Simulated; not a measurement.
The same ligand exchange along the group B, Al, Ga, In.

Calculated with an electronic-structure code (gas phase, PBE0-D4/def2-TZVP geometries, no zero-point term in ΔE). CCSD(T)/CBS adds triple-zeta CCSD(T) − MP2 to the extrapolated MP2 energy (def2 sets, frozen cores). This one scheme is used for every species. Functionals use def2-TZVPP. def2 core potentials past Kr. For Ga, In, Mg outer-core shells are correlated without core-valence functions, which leaves a few kJ/mol of doubt a bond. Scalar relativity is left out up to krypton. Each species was taken in one conformer, which may not be the lowest.

| reaction | CCSD(T)/CBS(def2) (kJ/mol) |
| --- | --- |
| `FB(F)O[SiH3]` + `[CH3][Mg][OH]` → `[CH3][Mg][O][SiH3]` + `OB(F)F` | -38 |
| `[F][Al]([F])[O][SiH3]` + `[CH3][Mg][OH]` → `[CH3][Mg][O][SiH3]` + `[OH][Al]([F])[F]` | -18 |
| `[F][Ga]([F])[O][SiH3]` + `[CH3][Mg][OH]` → `[CH3][Mg][O][SiH3]` + `[OH][Ga]([F])[F]` | ? |
| `[F][In]([F])[O][SiH3]` + `[CH3][Mg][OH]` → `[CH3][Mg][O][SiH3]` + `[OH][In]([F])[F]` | -28 |

Q: Fill in the missing values. (Best estimate.)

A: the program gave: `[F][Ga]([F])[O][SiH3]` + `[CH3][Mg][OH]` → `[CH3][Mg][O][SiH3]` + `[OH][Ga]([F])[F]`: -29.0 kJ/mol.

Largest T1 diagnostic: 0.018, for `[OH][In]([F])[F]`.

Wall times of runs on species here (5 to 10 atoms): PBE0-D4/def2-TZVPP single point (10 runs), 0.7 to 4.8 s each; PBE0-D4/def2-TZVP vibrational analysis (10 runs), 20 s to 2.2 min each. They ran on 2 to 4 threads of various AMD EPYC, Arm Neoverse and Intel Xeon processors (where recorded). Some hosts were shared with other jobs. The program was a development build.
